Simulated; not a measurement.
`C[SiH]([AlH2])O[SiH3]` + `C=C[SiH](F)F` → `C=C[SiH](C)O[SiH3]` + `F[SiH](F)[AlH2]`  (redistribution)

Gas-phase electronic energies from the program, PBE0-D4/def2-TZVP geometries. CBS: MP2 limit from def2 TZ/QZ plus the TZ coupled-cluster correction, frozen cores. Functionals use def2-TZVPP. B3LYP here is the variant with VWN-RPA as its local correlation; programs differ in this. One conformer a species, not always the lowest.

```json
{"level": "PBE-D4", "ΔE (kJ/mol)": "3.7", "difference from CCSD(T)/CBS": "-0.1"}
{"level": "r2SCAN-D4", "ΔE (kJ/mol)": "5.5", "difference from CCSD(T)/CBS": "1.7"}
{"level": "PBE0-D4", "ΔE (kJ/mol)": "4.8", "difference from CCSD(T)/CBS": "1.0"}
{"level": "B3LYP-D4", "ΔE (kJ/mol)": "2.2", "difference from CCSD(T)/CBS": "-1.6"}
{"level": "ωB97M-V", "ΔE (kJ/mol)": "3.4", "difference from CCSD(T)/CBS": "-0.4"}
{"level": "B2PLYP", "ΔE (kJ/mol)": "4.7", "difference from CCSD(T)/CBS": "0.9"}
{"level": "PBE", "ΔE (kJ/mol)": "5.2", "difference from CCSD(T)/CBS": "1.4"}
{"level": "B3LYP", "ΔE (kJ/mol)": "4.4", "difference from CCSD(T)/CBS": "0.6"}
{"level": "MP2/def2-TZVPP", "ΔE (kJ/mol)": "4.9", "difference from CCSD(T)/CBS": "1.1"}
{"level": "SCS-MP2/def2-TZVPP", "ΔE (kJ/mol)": "4.6", "difference from CCSD(T)/CBS": "0.8"}
{"level": "CCSD/def2-TZVPP", "ΔE (kJ/mol)": "5.7", "difference from CCSD(T)/CBS": "1.9"}
{"level": "CCSD(T)/def2-TZVPP", "ΔE (kJ/mol)": "5.8", "difference from CCSD(T)/CBS": "2.0"}
{"level": "HF/def2-QZVPP", "ΔE (kJ/mol)": "5.0", "difference from CCSD(T)/CBS": "1.2"}
{"level": "SCS-MP2/def2-QZVPP", "ΔE (kJ/mol)": "3.3", "difference from CCSD(T)/CBS": "-0.5"}
{"level": "HF/CBS(def2)", "ΔE (kJ/mol)": "4.9", "difference from CCSD(T)/CBS": "1.1"}
{"level": "MP2/CBS(def2)", "ΔE (kJ/mol)": "2.9", "difference from CCSD(T)/CBS": "-0.9"}
{"level": "CCSD(T)/CBS", "ΔE (kJ/mol)": "3.8", "difference from CCSD(T)/CBS": "0"}
```

Largest T1 diagnostic among the species: 0.012.

CCSD(T)/CBS has its own doubt, a few kJ/mol and more with outer-core shells, so smaller differences from it don't rank the levels.

Wall times of runs on species here (7 to 16 atoms): PBE-D4/def2-TZVPP single point (4 runs), 3.2 to 7 s each on 2 to 4 threads, plus one NVIDIA H100 GPU for one of the runs; PBE0-D4/def2-TZVP vibrational analysis (3 runs), 3.3 to 7.6 min each on 2 to 3 threads, plus one NVIDIA H100 GPU for one of the runs. They ran on Arm Neoverse V2 or Intel Xeon at 2.5 GHz (where recorded). Some hosts and some GPUs were shared, and the program was a development build.
